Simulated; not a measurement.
Input (B3LYP-D3(BJ)/def2-TZVP):

Input:
```yaml
crystal:
  periodic: [false, false, false]
  atoms:
    - {symbol: B, position_ang: [-1.25234979, -0.14763825, -0.37817777]}
    - {symbol: H, position_ang: [-1.98649362, -0.58966305, 0.49743172]}
    - {symbol: H, position_ang: [-1.47951437, 1.04092505, -0.60263653]}
    - {symbol: H, position_ang: [-1.38937100, -0.83116167, -1.38568259]}
    - {symbol: O, position_ang: [1.18648074, 0.40034332, 0.32488316]}
    - {symbol: C, position_ang: [0.27088034, -0.34744261, 0.13045182]}
basis:
  gaussian:
    orbitals: def2-TZVP
hamiltonian:
  xc: b3lyp
  dispersion: d3bj
total_charge: -1
magnetization: {spin_polarized: true, initial_magnetization: 1}
phonons: {temperatures: {t_min: 298.15, t_max: 298.15, t_step: 100}}
```

Output:

```
Functional definition: B3LYP
integrals: 0.02 GiB planned
632 factors; their error is unknown
mean field: 0.35 GiB planned
mean field evaluation 1: about -3807.4317 eV, gradient 2.2e1 eV
mean field evaluation 2: about -3804.1339 eV, gradient 3.7e1 eV
mean field evaluation 4: about -3810.5315 eV, gradient 3.0e0 eV
mean field evaluation 8: about -3810.5685 eV, gradient 5.4e-2 eV
mean field evaluation 16: about -3810.5731 eV, gradient 8.8e-5 eV
mean field -3810.57310251 eV, -140.0359786180 hartree, gradient 2.7e-5 eV, S^2 0.752928; 1 other end points of the search recorded, 0 dependent functions left out
the calculation of the forces begins
reference -3810.57334421 eV, -140.0359875004 hartree; 12, 11 occupied and 99, 100 virtual orbitals, 632 factors
these checks for a lower state are left out or cut short: stability, starts, cluster_reference, orbital_swaps, neighbouring_geometries, increment
integrals: 0.02 GiB planned
632 factors; their error is unknown
mean field: 0.35 GiB planned
mean field -3810.57300374 eV, -140.0359749884 hartree, gradient 1.3e-6 eV, S^2 0.752931; 0 other end points of the search recorded, 0 dependent functions left out
the calculation of the forces begins
reference -3810.57324542 eV, -140.0359838699 hartree; 12, 11 occupied and 99, 100 virtual orbitals, 632 factors
these checks for a lower state are left out or cut short: stability, starts, cluster_reference, orbital_swaps, neighbouring_geometries, increment
integrals: 0.02 GiB planned
632 factors; their error is unknown
mean field: 0.35 GiB planned
mean field evaluation 32: about -3810.5730 eV, gradient 6.2e-5 eV
mean field -3810.57304935 eV, -140.0359766644 hartree, gradient 1.3e-6 eV, S^2 0.752924; 0 other end points of the search recorded, 0 dependent functions left out
the calculation of the forces begins
reference -3810.57329107 eV, -140.0359855476 hartree; 12, 11 occupied and 99, 100 virtual orbitals, 632 factors
these checks for a lower state are left out or cut short: stability, starts, cluster_reference, orbital_swaps, neighbouring_geometries, increment
integrals: 0.02 GiB planned
632 factors; their error is unknown
mean field: 0.35 GiB planned
mean field -3810.57301174 eV, -140.0359752823 hartree, gradient 2.8e-6 eV, S^2 0.752928; 0 other end points of the search recorded, 0 dependent functions left out
the calculation of the forces begins
reference -3810.57325345 eV, -140.0359841648 hartree; 12, 11 occupied and 99, 100 virtual orbitals, 632 factors
these checks for a lower state are left out or cut short: stability, starts, cluster_reference, orbital_swaps, neighbouring_geometries, increment
integrals: 0.02 GiB planned
632 factors; their error is unknown
mean field: 0.35 GiB planned
mean field -3810.57300900 eV, -140.0359751816 hartree, gradient 2.9e-6 eV, S^2 0.752928; 0 other end points of the search recorded, 0 dependent functions left out
the calculation of the forces begins
reference -3810.57325069 eV, -140.0359840637 hartree; 12, 11 occupied and 99, 100 virtual orbitals, 632 factors
these checks for a lower state are left out or cut short: stability, starts, cluster_reference, orbital_swaps, neighbouring_geometries, increment
integrals: 0.02 GiB planned
632 factors; their error is unknown
mean field: 0.35 GiB planned
mean field -3810.57307206 eV, -140.0359774989 hartree, gradient 1.1e-6 eV, S^2 0.752927; 0 other end points of the search recorded, 0 dependent functions left out
the calculation of the forces begins
reference -3810.57331374 eV, -140.0359863805 hartree; 12, 11 occupied and 99, 100 virtual orbitals, 632 factors
these checks for a lower state are left out or cut short: stability, starts, cluster_reference, orbital_swaps, neighbouring_geometries, increment
integrals: 0.02 GiB planned
[...]
mean field -3810.57308535 eV, -140.0359779873 hartree, gradient 1.8e-6 eV, S^2 0.752928; 0 other end points of the search recorded, 0 dependent functions left out
the calculation of the forces begins
reference -3810.57332707 eV, -140.0359868706 hartree; 12, 11 occupied and 99, 100 virtual orbitals, 632 factors
these checks for a lower state are left out or cut short: stability, starts, cluster_reference, orbital_swaps, neighbouring_geometries, increment
integrals: 0.02 GiB planned
632 factors; their error is unknown
mean field: 0.35 GiB planned
mean field -3810.57305903 eV, -140.0359770202 hartree, gradient 2.8e-6 eV, S^2 0.752928; 0 other end points of the search recorded, 0 dependent functions left out
the calculation of the forces begins
reference -3810.57330075 eV, -140.0359859033 hartree; 12, 11 occupied and 99, 100 virtual orbitals, 632 factors
these checks for a lower state are left out or cut short: stability, starts, cluster_reference, orbital_swaps, neighbouring_geometries, increment
integrals: 0.02 GiB planned
632 factors; their error is unknown
mean field: 0.35 GiB planned
mean field -3810.57307843 eV, -140.0359777330 hartree, gradient 1.7e-6 eV, S^2 0.752928; 0 other end points of the search recorded, 0 dependent functions left out
the calculation of the forces begins
reference -3810.57332011 eV, -140.0359866146 hartree; 12, 11 occupied and 99, 100 virtual orbitals, 632 factors
these checks for a lower state are left out or cut short: stability, starts, cluster_reference, orbital_swaps, neighbouring_geometries, increment
integrals: 0.02 GiB planned
632 factors; their error is unknown
mean field: 0.35 GiB planned
mean field -3810.57308362 eV, -140.0359779240 hartree, gradient 1.5e-6 eV, S^2 0.752926; 0 other end points of the search recorded, 0 dependent functions left out
the calculation of the forces begins
reference -3810.57332530 eV, -140.0359868053 hartree; 12, 11 occupied and 99, 100 virtual orbitals, 632 factors
these checks for a lower state are left out or cut short: stability, starts, cluster_reference, orbital_swaps, neighbouring_geometries, increment
integrals: 0.02 GiB planned
632 factors; their error is unknown
mean field: 0.35 GiB planned
mean field evaluation 96: about -3810.5731 eV, gradient 1.0e-6 eV
mean field -3810.57309881 eV, -140.0359784819 hartree, gradient 1.1e-6 eV, S^2 0.752929; 0 other end points of the search recorded, 0 dependent functions left out
the calculation of the forces begins
reference -3810.57334053 eV, -140.0359873653 hartree; 12, 11 occupied and 99, 100 virtual orbitals, 632 factors
these checks for a lower state are left out or cut short: stability, starts, cluster_reference, orbital_swaps, neighbouring_geometries, increment
integrals: 0.02 GiB planned
632 factors; their error is unknown
mean field: 0.35 GiB planned
mean field -3810.57306233 eV, -140.0359771413 hartree, gradient 1.8e-6 eV, S^2 0.752929; 0 other end points of the search recorded, 0 dependent functions left out
the calculation of the forces begins
reference -3810.57330406 eV, -140.0359860248 hartree; 12, 11 occupied and 99, 100 virtual orbitals, 632 factors
these checks for a lower state are left out or cut short: stability, starts, cluster_reference, orbital_swaps, neighbouring_geometries, increment
integrals: 0.02 GiB planned
632 factors; their error is unknown
mean field: 0.35 GiB planned
mean field -3810.57307982 eV, -140.0359777841 hartree, gradient 1.0e-6 eV, S^2 0.752927; 0 other end points of the search recorded, 0 dependent functions left out
the calculation of the forces begins
reference -3810.57332149 eV, -140.0359866653 hartree; 12, 11 occupied and 99, 100 virtual orbitals, 632 factors
these checks for a lower state are left out or cut short: stability, starts, cluster_reference, orbital_swaps, neighbouring_geometries, increment
integrals: 0.02 GiB planned
632 factors; their error is unknown
mean field: 0.35 GiB planned
mean field -3810.57297718 eV, -140.0359740121 hartree, gradient 2.1e-6 eV, S^2 0.752938; 0 other end points of the search recorded, 0 dependent functions left out
the calculation of the forces begins
reference -3810.57321895 eV, -140.0359828972 hartree; 12, 11 occupied and 99, 100 virtual orbitals, 632 factors
these checks for a lower state are left out or cut short: stability, starts, cluster_reference, orbital_swaps, neighbouring_geometries, increment
integrals: 0.02 GiB planned
632 factors; their error is unknown
mean field: 0.35 GiB planned
mean field -3810.57291069 eV, -140.0359715686 hartree, gradient 2.4e-6 eV, S^2 0.752918; 0 other end points of the search recorded, 0 dependent functions left out
the calculation of the forces begins
reference -3810.57315231 eV, -140.0359804482 hartree; 12, 11 occupied and 99, 100 virtual orbitals, 632 factors
these checks for a lower state are left out or cut short: stability, starts, cluster_reference, orbital_swaps, neighbouring_geometries, increment
integrals: 0.02 GiB planned
632 factors; their error is unknown
mean field: 0.35 GiB planned
mean field evaluation 128: about -3810.5731 eV, gradient 3.8e-4 eV
mean field -3810.57305371 eV, -140.0359768246 hartree, gradient 1.2e-6 eV, S^2 0.752934; 0 other end points of the search recorded, 0 dependent functions left out
the calculation of the forces begins
reference -3810.57329541 eV, -140.0359857071 hartree; 12, 11 occupied and 99, 100 virtual orbitals, 632 factors
these checks for a lower state are left out or cut short: stability, starts, cluster_reference, orbital_swaps, neighbouring_geometries, increment
integrals: 0.02 GiB planned
632 factors; their error is unknown
mean field: 0.35 GiB planned
mean field -3810.57304562 eV, -140.0359765273 hartree, gradient 1.2e-6 eV, S^2 0.752922; 0 other end points of the search recorded, 0 dependent functions left out
the calculation of the forces begins
reference -3810.57328732 eV, -140.0359854095 hartree; 12, 11 occupied and 99, 100 virtual orbitals, 632 factors
these checks for a lower state are left out or cut short: stability, starts, cluster_reference, orbital_swaps, neighbouring_geometries, increment
integrals: 0.02 GiB planned
632 factors; their error is unknown
mean field: 0.35 GiB planned
mean field -3810.57292561 eV, -140.0359721169 hartree, gradient 1.6e-6 eV, S^2 0.752917; 0 other end points of the search recorded, 0 dependent functions left out
the calculation of the forces begins
reference -3810.57316731 eV, -140.0359809993 hartree; 12, 11 occupied and 99, 100 virtual orbitals, 632 factors
these checks for a lower state are left out or cut short: stability, starts, cluster_reference, orbital_swaps, neighbouring_geometries, increment
integrals: 0.02 GiB planned
632 factors; their error is unknown
mean field: 0.35 GiB planned
mean field -3810.57290792 eV, -140.0359714668 hartree, gradient 2.2e-6 eV, S^2 0.752938; 0 other end points of the search recorded, 0 dependent functions left out
the calculation of the forces begins
reference -3810.57314962 eV, -140.0359803491 hartree; 12, 11 occupied and 99, 100 virtual orbitals, 632 factors
these checks for a lower state are left out or cut short: stability, starts, cluster_reference, orbital_swaps, neighbouring_geometries, increment
integrals: 0.02 GiB planned
632 factors; their error is unknown
mean field: 0.35 GiB planned
mean field -3810.57303299 eV, -140.0359760633 hartree, gradient 1.7e-6 eV, S^2 0.752921; 0 other end points of the search recorded, 0 dependent functions left out
the calculation of the forces begins
reference -3810.57327469 eV, -140.0359849455 hartree; 12, 11 occupied and 99, 100 virtual orbitals, 632 factors
these checks for a lower state are left out or cut short: stability, starts, cluster_reference, orbital_swaps, neighbouring_geometries, increment
integrals: 0.02 GiB planned
632 factors; their error is unknown
mean field: 0.35 GiB planned
mean field evaluation 160: about -3810.5730 eV, gradient 1.6e-4 eV
mean field -3810.57303449 eV, -140.0359761182 hartree, gradient 1.7e-6 eV, S^2 0.752934; 0 other end points of the search recorded, 0 dependent functions left out
the calculation of the forces begins
reference -3810.57327619 eV, -140.0359850006 hartree; 12, 11 occupied and 99, 100 virtual orbitals, 632 factors
Total energy: -3810.69752030 eV, -140.0405508876 hartree
Atom 0 at    -1.252350    -0.147638    -0.378178 Å, force     0.000053     0.000645    -0.000066 eV/Å
Atom 1 at    -1.986494    -0.589663     0.497432 Å, force    -0.000044    -0.000192    -0.000004 eV/Å
Atom 2 at    -1.479514     1.040925    -0.602637 Å, force     0.000364    -0.000388     0.000165 eV/Å
Atom 3 at    -1.389371    -0.831162    -1.385683 Å, force    -0.000052    -0.000189     0.000023 eV/Å
Atom 4 at     1.186481     0.400343     0.324883 Å, force    -0.000110     0.000024    -0.000038 eV/Å
Atom 5 at     0.270880    -0.347443     0.130452 Å, force    -0.000211     0.000100    -0.000080 eV/Å
Dipole moment:     0.494732     0.074708     0.147295 e Å
Vibrations: 59.42 385.96 700.89 791.02 851.05 1099.95 1149.35 1154.18 1810.20 2298.37 2349.07 2349.12 cm⁻¹, zero-point energy 0.929793 eV
```
